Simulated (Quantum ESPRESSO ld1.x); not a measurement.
Species: the thallium ion Tl+. Configuration: [Hg].

Method: Dirac Kohn-Sham, LDA (Slater exchange, VWN5 correlation), spin-unpolarised, spherical densities, point nucleus; computed with ld1.x of Quantum ESPRESSO 7.5.

Energy parts (hartree):
| part | energy |
|---|---|
| total | -20277.66 |
| kinetic | 23500.73 |
| electron-nucleus | -51237.29 |
| Hartree | 7829.56 |
| exchange-correlation | -370.65 |

Orbitals (lengths in bohr, moments of r in powers of bohr; r(90%) holds 90 % of the orbital's charge):
orbital  occ.  eigenvalue (hartree)       <r^4>  r(90%)
1s1/2       2              -3139.51   3.762e-07  0.0299
2s1/2       2              -558.782  0.00005421   0.107
2p1/2       2              -536.474  0.00003204  0.0934
2p3/2       4              -460.630  0.00005097   0.105
3s1/2       2              -133.553    0.001964   0.261
3p1/2       2              -123.487    0.001704   0.252
3p3/2       4              -106.629    0.002398   0.275
3d3/2       4              -89.9899    0.001577   0.248
3d5/2       6              -86.3876    0.001747   0.255
4s1/2       2              -29.9893     0.04344   0.562
4p1/2       2              -25.6564     0.04598   0.571
4p3/2       4              -21.5484     0.06400   0.620
4d3/2       4              -14.4708     0.07467   0.647
4d5/2       6              -13.7045     0.08243   0.663
5s1/2       2              -5.08360       1.076    1.25
4f5/2       6              -4.55682      0.1337   0.740
4f7/2       8              -4.38766      0.1416   0.751
5p1/2       2              -3.62395       1.491    1.36
5p3/2       4              -2.87266       2.219    1.50
5d3/2       4              -0.89430       8.219    2.07
5d5/2       6              -0.81254       9.803    2.17
6s1/2       2              -0.61326       62.89    3.48

The highest occupied level is 6s1/2 at -16.688 eV. The density falls to 0.001 e/bohr^3 at r = 3.95 bohr. Summed over all electrons, <r^2> = 52.03 bohr^2, which gives a Langevin (diamagnetic) susceptibility term of -41.2 x 10^-6 cm^3/mol. For comparison, the ionisation energy in NIST's Atomic Spectra Database is 20.428 eV (measured). In exact Kohn-Sham theory the highest level is minus the ionisation energy, but local and semilocal functionals leave it too shallow, through self-interaction and a potential that decays too fast; potentials with the right tail come closer.

Cost: the calculation behind this took 0.89 s of wall time on one thread (processor not recorded).
